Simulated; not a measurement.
Species: the einsteinium ion Es+. Configuration: [Rn] 5f11 7p1 (not the ground configuration).

All-electron calculation, scalar-relativistic Kohn-Sham, PBEsol, spin-polarised, spherical densities, finite nucleus; open shells are filled with parallel spins first (spin-orbit coupling, left out, can overturn this in heavy ions); Fermi nuclear charge, rms radius 5.85 fm (estimated from 0.836 A^(1/3) + 0.57 fm). Program: a radial shooting solver on a logarithmic mesh with Libxc functionals.

Energy parts (eV):
total: -919372.55
kinetic: 1117062.60
electron-nucleus: -2359945.41
Hartree: 337990.40
exchange-correlation: -14480.13

Orbitals (lengths in bohr, moments of r in powers of bohr; <r^-3> diverges for s and p1/2):
orbital  occ.  eigenvalue (eV)  <r^-3>      <r>
1s up       1        -138952.2       -  0.01220
1s down     1        -138952.2       -  0.01220
2s up       1        -26748.25       -  0.05116
2s down     1        -26748.23       -  0.05116
2p up       3        -21608.32   65300  0.04873
2p down     3        -21608.30   65300  0.04873
3s up       1        -6914.534       -   0.1323
3s down     1        -6914.134       -   0.1323
3p up       3        -5511.413   16310   0.1382
3p down     3        -5510.990   16310   0.1382
3d up       5        -4426.867    1685   0.1262
3d down     5        -4426.528    1685   0.1262
4s up       1        -1839.562       -   0.2842
4s down     1        -1839.292       -   0.2842
4p up       3        -1382.499    4458   0.3094
4p down     3        -1382.265    4457   0.3094
4d up       5        -969.5708   425.9   0.3198
4d down     5        -969.3089   425.9   0.3198
4f up       7        -549.2183   97.99   0.3101
4f down     7        -548.8226   97.99   0.3100
5s up       1        -427.2571       -   0.5781
5s down     1        -426.0432       -   0.5776
5p up       3        -281.1299    1141   0.6552
5p down     3        -279.6034    1145   0.6545
5d up       5        -140.6379   91.19   0.7584
5d down     5        -138.8750   91.54   0.7577
5f up       7         -13.7603   10.56    1.141
5f down     4         -12.0722   10.41    1.158
6s up       1         -67.2298       -    1.275
6s down     1         -65.6588       -    1.280
6p up       3         -33.5852   169.8    1.617
6p down     3         -32.4464   165.7    1.629
7p up       1          -6.3273   13.94    4.806

The highest occupied level is 7p up at -6.327 eV. The spin density at the nucleus is -10.49 e/bohr^3 (1s -0.18, 2s -2.13, 3s -12.83, 4s 11.17, 5s -43.34, 6s 36.82). The electron density at the nucleus is 1.254e+07 e/bohr^3 (large components only).

The calculation behind this took 0.39 s (wall time) on one thread (processor not recorded).
